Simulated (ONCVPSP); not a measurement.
# Building the ONCV potential for cerium (PBE, scalar-relativistic).

The input file (ONCVPSP 4.0.1):

```
# ATOM AND REFERENCE CONFIGURATION
# atsym  z   nc   nv     iexc    psfile
  Ce 58.00   10    4        4      upf
#
#   n    l    f
    1    0    2.00
    2    0    2.00
    2    1    6.00
    3    0    2.00
    3    1    6.00
    3    2   10.00
    4    0    2.00
    4    1    6.00
    4    2   10.00
    4    3    1.00
    5    0    2.00
    5    1    6.00
    5    2    1.00
    6    0    1.00
#
# PSEUDOPOTENTIAL AND OPTIMIZATION
# lmax
    2
#
#   l,   rc,      ep,       ncon, nbas, qcut
    0    2.80    0.00    4    9    3.80
    1    2.90    0.00    3    6    4.60
    2    3.90    0.00    3    7    3.70
#
# LOCAL POTENTIAL
# lloc, lpopt,  rc(5),   dvloc0
    4    4    2.20    0.00
#
# VANDERBILT-KLEINMAN-BYLANDER PROJECTORs
# l, nproj, debl
    0    2    3.50
    1    2    1.20
    2    2    3.10
#
# MODEL CORE CHARGE
# icmod, fcfact, rcfact
    3    6.00    1.20
#
# LOG DERIVATIVE ANALYSIS
# epsh1, epsh2, depsh
   -3.00    5.00    0.02
#
# OUTPUT GRID
# rlmax, drl
    6.00    0.01
#
# TEST CONFIGURATIONS
# ncnf
    4
# nvcnf
#   n    l    f
    4
    5    0    2.00
    5    1    6.00
    5    2    1.00
    6    0    2.00
#
    4
    5    0    2.00
    5    1    6.00
    5    2    1.00
    6    0    0.00
#
    4
    5    0    2.00
    5    1    6.00
    5    2    0.00
    6    0    0.00
#
    5
    5    0    2.00
    5    1    6.00
    5    2    0.00
    6    0    2.00
    6    1    1.00
#
```

Command:

```bash
oncvpsp.x < Ce.dat > Ce.out
```

Output (shortened: citation, most of the input echo, consistency checks and plot data are left out):

```
ONCVPSP  (Optimized Norm-Conservinng Vanderbilt PSeudopotential)
scalar-relativistic version 4.0.1

#   n    l    f        energy (Ha)
    1    0    2.00    -1.4801601E+03
    2    0    2.00    -2.3717727E+02
    2    1    6.00    -2.1243027E+02
    3    0    2.00    -5.1243413E+01
    3    1    6.00    -4.3374135E+01
    3    2   10.00    -3.2199755E+01
    4    0    2.00    -1.0542591E+01
    4    1    6.00    -7.9740556E+00
    4    2   10.00    -4.2778665E+00
    4    3    1.00    -4.1470364E-01
    5    0    2.00    -1.7086291E+00
    5    1    6.00    -1.0699381E+00
    5    2    1.00    -3.1469321E-01
    6    0    1.00    -3.1201117E-01

Reference configufation results
  iterations    24
  all-electron total energy (Ha)   -8.86023334D+03

Begin loop to  construct optimized pseudo wave functions
and semi-local pseudopoentials for all angular momenta

Calculating optimized projector #   1

 for l=   0

    Fraction of norm inside rc  0.983775
    Optimizing pswf for qcut=   3.80 a_B^-1,  ecut=   7.23 Ha
    Residual kinetic energy error=  9.60D-06 Ha

    Energy error per electron        Cutoff
         Ha          eV             Ha
         0.01000     0.27211        2.14
         0.00100     0.02721        2.93
         0.00010     0.00272        5.47
         0.00001     0.00027        7.70

Calculating optimized projector #   2

 for l=   0

    Fraction of norm inside rc  0.160103
    Optimizing pswf for qcut=   3.80 a_B^-1,  ecut=   7.23 Ha
    Residual kinetic energy error=  4.83D-05 Ha

    Energy error per electron        Cutoff
         Ha          eV             Ha
         0.01000     0.27211        1.92
         0.00100     0.02721        4.19
         0.00010     0.00272        6.76
         0.00001     0.00027       18.22

   Wellstate for l =  1  n =  7
     eigenvalue =   0.1301
     asymptotic potential =   0.6301
     half-point radius =  9.1806

Calculating optimized projector #   1

 for l=   1

    Fraction of norm inside rc  0.954175
    Optimizing pswf for qcut=   4.60 a_B^-1,  ecut=  10.60 Ha
    Residual kinetic energy error=  1.14D-07 Ha

    Energy error per electron        Cutoff
         Ha          eV             Ha
         0.01000     0.27211        4.15
         0.00100     0.02721        5.53
         0.00010     0.00272        6.71
         0.00001     0.00027        7.76

Calculating optimized projector #   2

 for l=   1

    Fraction of norm inside rc  0.095472
    Optimizing pswf for qcut=   4.60 a_B^-1,  ecut=  10.60 Ha
    Residual kinetic energy error=  3.36D-07 Ha

    Energy error per electron        Cutoff
         Ha          eV             Ha
         0.01000     0.27211        3.33
         0.00100     0.02721        4.72
         0.00010     0.00272        5.80
         0.00001     0.00027        7.12

   Wellstate for l =  2  n = 10
     eigenvalue =   2.7853
     asymptotic potential =   3.2853
     half-point radius =  6.9948

Calculating optimized projector #   1

 for l=   2

    Fraction of norm inside rc  0.860376
    Optimizing pswf for qcut=   3.70 a_B^-1,  ecut=   6.86 Ha
    Residual kinetic energy error=  8.87D-07 Ha

    Energy error per electron        Cutoff
         Ha          eV             Ha
         0.01000     0.27211        3.54
         0.00100     0.02721        4.67
         0.00010     0.00272        5.43
         0.00001     0.00027        6.32

Calculating optimized projector #   2

 for l=   2

    Fraction of norm inside rc  0.179827
    Optimizing pswf for qcut=   3.70 a_B^-1,  ecut=   6.86 Ha
    Residual kinetic energy error=  3.64D-04 Ha

    Energy error per electron        Cutoff
         Ha          eV             Ha
         0.01000     0.27211        5.44
         0.00100     0.02721        6.61
         0.00010     0.00272       15.38
         0.00001     0.00027       31.65

Construct Vanderbilt / Kleinmman-Bylander projectors

B matrix Hermiticity error, ll=   0
   1   2    1.0687E-04

  Orthonormal projector coefficients  2.1517E+00  4.4297E-01

B matrix Hermiticity error, ll=   1
   1   2   -6.5339E-05

  Orthonormal projector coefficients -1.6145E+00  4.3158E-01

B matrix Hermiticity error, ll=   2
   1   2    1.1153E-04

  Orthonormal projector coefficients  1.0669E+00 -4.4298E-01

Model core correction analysis
  based on d2Exc/dn_idn_j

d2excae - all-electron derivatives

   -2.631947D-02   -2.296022D-02   -1.037713D-02   -2.325186D-03
   -2.296023D-02   -2.295129D-02   -1.432067D-02   -3.733204D-03
   -1.037668D-02   -1.432030D-02   -2.036131D-02   -1.702793D-02
   -2.323637D-03   -3.729554D-03   -1.702687D-02   -3.311779D-02

d2excps - pseudofunction derivatives with no core correction

   -3.947735D-02   -2.713991D-02   -9.711372D-03   -4.119351D-03
   -2.714051D-02   -2.597429D-02   -1.455010D-02   -4.280027D-03
   -9.710713D-03   -1.454932D-02   -2.243328D-02   -1.763663D-02
   -4.119111D-03   -4.276370D-03   -1.763540D-02   -3.351820D-02

rms 2nd derivative error    3.795061E-03

rmatch, rhocmatch    1.2010    3.4462

Teter function model core charge with specified parameters

d2excps - pseudofunction derivatives with core correction

   -2.493556D-02   -2.143288D-02   -9.269755D-03   -2.411961D-03
   -2.143264D-02   -2.316618D-02   -1.444838D-02   -3.647832D-03
   -9.269014D-03   -1.444767D-02   -2.256484D-02   -1.756773D-02
   -2.410371D-03   -3.644131D-03   -1.756650D-02   -3.331114D-02

rms 2nd derivative error    9.558547E-04

Pseudoatom total energy  -32.922487

Diagnostic tests using Vanderbilt-Kleinman-Bylander pseudopotentials
  1 or more projectors used as specified by nproj input data

   l    rcore       rmatch      e in        delta e   norm test  slope test

   0   2.8083879   2.8936567  -1.7086291   0.0000006   1.0000735   1.0000635
   0   2.8083879   2.8936567  -0.3120112   0.0000005   1.0000251   1.0000208

   1   2.9110186   2.9994034  -1.0699381  -0.0000014   1.0003127   1.0003103
   1   2.9110186   2.9994034   0.1300619   0.0000094   0.9995581   0.9995581

   2   3.9025281   4.0210173  -0.3146932  -0.0000047   0.9999730   0.9999578
   2   3.9025281   4.0210173   2.7853068   0.0002031   1.0000580   1.0000580

 Testing for bound ghosts
   n   l    E NL Schr. Eq   E Basis Diag.   E Cutoff

   1   0       -1.708628       -1.708628     44.63
   2   0       -0.312011       -0.308442     44.63

   2   1       -1.069939       -1.069939     18.50

   3   2       -0.314698       -0.314686     17.01

 Testing for highly-localized positive-energy ghosts
       l    <radius>/rc     E Basis Diag.   E Cutoff

Test configuration 0

   n   l     f        eae           eps        diff
   1   0  2.0000-1480.16007880
   2   0  2.0000 -237.17727305
   2   1  6.0000 -212.43027002
   3   0  2.0000  -51.24341272
   3   1  6.0000  -43.37413539
   3   2 10.0000  -32.19975493
   4   0  2.0000  -10.54259113
   4   1  6.0000   -7.97405561
   4   2 10.0000   -4.27786647
   4   3  1.0000   -0.41470364
   5   0  2.0000   -1.70862914   -1.70862850    6.45D-07
   5   1  6.0000   -1.06993806   -1.06993947   -1.42D-06
   5   2  1.0000   -0.31469321   -0.31469789   -4.68D-06
   6   0  1.0000   -0.31201117   -0.31201067    4.96D-07

    Total energies and differences
      AE_ref= -8.86023334D+03  AE_tst= -8.86023334D+03  dif=  0.00D+00
      PS_ref= -3.29224868D+01  PS_tst= -3.29224868D+01  dif=  2.27D-13
      PSP excitation error= -2.27D-13

Test configuration 1

   n   l     f        eae           eps        diff
   1   0  2.0000-1479.94110866
   2   0  2.0000 -236.95921040
   2   1  6.0000 -212.21215917
   3   0  2.0000  -51.02550606
   3   1  6.0000  -43.15622483
   3   2 10.0000  -31.98186178
   4   0  2.0000  -10.32482030
   4   1  6.0000   -7.75631720
   4   2 10.0000   -4.06023881
   4   3  1.0000   -0.19776557
   5   0  2.0000   -1.49165757   -1.48947355    2.18D-03
   5   1  6.0000   -0.85351103   -0.85253530    9.76D-04
   5   2  1.0000   -0.11241853   -0.11249408   -7.55D-05
   6   0  2.0000   -0.13761889   -0.13760935    9.54D-06

    Total energies and differences
      AE_ref= -8.86023334D+03  AE_tst= -8.86045642D+03  dif= -2.23D-01
      PS_ref= -3.29224868D+01  PS_tst= -3.31455922D+01  dif= -2.23D-01
      PSP excitation error=  2.12D-05

Test configuration 2

   n   l     f        eae           eps        diff
   1   0  2.0000-1480.41747061
   2   0  2.0000 -237.43339831
   2   1  6.0000 -212.68646148
   3   0  2.0000  -51.49912321
   3   1  6.0000  -43.62985240
   3   2 10.0000  -32.45548012
   4   0  2.0000  -10.79787533
   4   1  6.0000   -8.22927087
   4   2 10.0000   -4.53288251
   4   3  1.0000   -0.66805954
   5   0  2.0000   -1.96141576   -1.96521707   -3.80D-03
   5   1  6.0000   -1.32058656   -1.32247292   -1.89D-03
   5   2  1.0000   -0.54588356   -0.54572671    1.57D-04

    Total energies and differences
      AE_ref= -8.86023334D+03  AE_tst= -8.85982612D+03  dif=  4.07D-01
      PS_ref= -3.29224868D+01  PS_tst= -3.25150068D+01  dif=  4.07D-01
      PSP excitation error= -2.63D-04

Test configuration 3

   n   l     f        eae           eps        diff
   1   0  2.0000-1480.81149717
   2   0  2.0000 -237.83077466
   2   1  6.0000 -213.08373478
   3   0  2.0000  -51.89343533
   3   1  6.0000  -44.02418306
   3   2 10.0000  -32.85042818
   4   0  2.0000  -11.18922491
   4   1  6.0000   -8.62048481
   4   2 10.0000   -4.92396187
   4   3  1.0000   -1.05268605
   5   0  2.0000   -2.33978250   -2.33744360    2.34D-03
   5   1  6.0000   -1.68760204   -1.68514729    2.45D-03

    Total energies and differences
      AE_ref= -8.86023334D+03  AE_tst= -8.85912132D+03  dif=  1.11D+00
      PS_ref= -3.29224868D+01  PS_tst= -3.18130587D+01  dif=  1.11D+00
      PSP excitation error=  2.58D-03

Test configuration 4

   n   l     f        eae           eps        diff
   1   0  2.0000-1480.05476472
   2   0  2.0000 -237.07654012
   2   1  6.0000 -212.32929713
   3   0  2.0000  -51.14135398
   3   1  6.0000  -43.27207407
   3   2 10.0000  -32.09811648
   4   0  2.0000  -10.43974030
   4   1  6.0000   -7.87128832
   4   2 10.0000   -4.17547753
   4   3  1.0000   -0.31013769
   5   0  2.0000   -1.60264650   -1.59550846    7.14D-03
   5   1  6.0000   -0.95771704   -0.95404513    3.67D-03
   6   0  2.0000   -0.18248888   -0.18208112    4.08D-04
   6   1  1.0000   -0.08007456   -0.08040810   -3.34D-04

    Total energies and differences
      AE_ref= -8.86023334D+03  AE_tst= -8.86037208D+03  dif= -1.39D-01
      PS_ref= -3.29224868D+01  PS_tst= -3.30626039D+01  dif= -1.40D-01
      PSP excitation error=  1.38D-03
```

The run took about 5.8 s on one core of a shared server CPU.
